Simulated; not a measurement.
`C[SiH](N)CN` + H₂S → `C[SiH](N)CS` + NH₃  (substitution at a C–N bond)

Gas-phase electronic energies from the program, PBE0-D4/def2-TZVP geometries. CCSD(T)/CBS adds triple-zeta CCSD(T) − MP2 to the extrapolated MP2 energy (def2 sets, frozen cores). This one scheme is used for every species. DFT in def2-TZVPP. B3LYP here is the variant with VWN-RPA as its local correlation; programs differ in this. Each species was taken in one conformer, which may not be the lowest.

| level | ΔE (kcal/mol) | difference from CCSD(T)/CBS |
| --- | --- | --- |
| B3LYP-D4 | -9.4 | 0.8 |
| ωB97M-V | -9.4 | 0.8 |
| PBE | -9.4 | 0.8 |
| r2SCAN | -10.0 | 0.2 |
| PBE0 | -9.3 | 0.9 |
| B3LYP | -8.2 | 2.0 |
| HF/def2-TZVPP | -6.9 | 3.3 |
| MP2/def2-TZVPP | -10.7 | -0.5 |
| SCS-MP2/def2-TZVPP | -9.5 | 0.7 |
| CCSD/def2-TZVPP | -8.5 | 1.7 |
| CCSD(T)/def2-TZVPP | -9.2 | 1.0 |
| HF/def2-QZVPP | -6.9 | 3.3 |
| MP2/def2-QZVPP | -11.2 | -1.0 |
| SCS-MP2/def2-QZVPP | -10.1 | 0.1 |
| HF/CBS(def2) | -6.9 | 3.3 |
| MP2/CBS(def2) | -11.7 | -1.5 |
| CCSD(T)/CBS | -10.2 | 0 |

Largest T1 diagnostic among the species: 0.010.

The D4 term adds −1.2 kcal/mol with B3LYP and −0.6 kcal/mol with PBE0; it sums over pairs of atoms, weighted by their polarisabilities, and B3LYP, whose exchange is more repulsive, gets the larger term. In def2-TZVPP, CCSD(T) changes the Hartree–Fock value by −2.3 kcal/mol (the triples alone add −0.6 kcal/mol) and MP2 changes it by −3.8 kcal/mol.

CCSD(T)/CBS has its own doubt, a few kJ/mol and more with outer-core shells, so smaller differences from it don't rank the levels.

Wall times of runs on species here (3 to 15 atoms): B97M-V/def2-TZVPP single point (2 runs), 0.55 to 1.2 s each on 2 threads; PBE0-D4/def2-TZVP vibrational analysis (2 runs), 2.9 to 7.5 s each on 2 threads; CCSD(T)/def2-QZVPP single point (2 runs), 8 to 10 s each on 2 threads; CCSD(T)/def2-TZVPP single point (4 runs), 0.3 s to 16 min each on 2 to 4 threads. They ran on various AMD EPYC, Arm Neoverse and Intel Xeon processors (where recorded). Some hosts were shared, so the times are rough. The program was a development build.
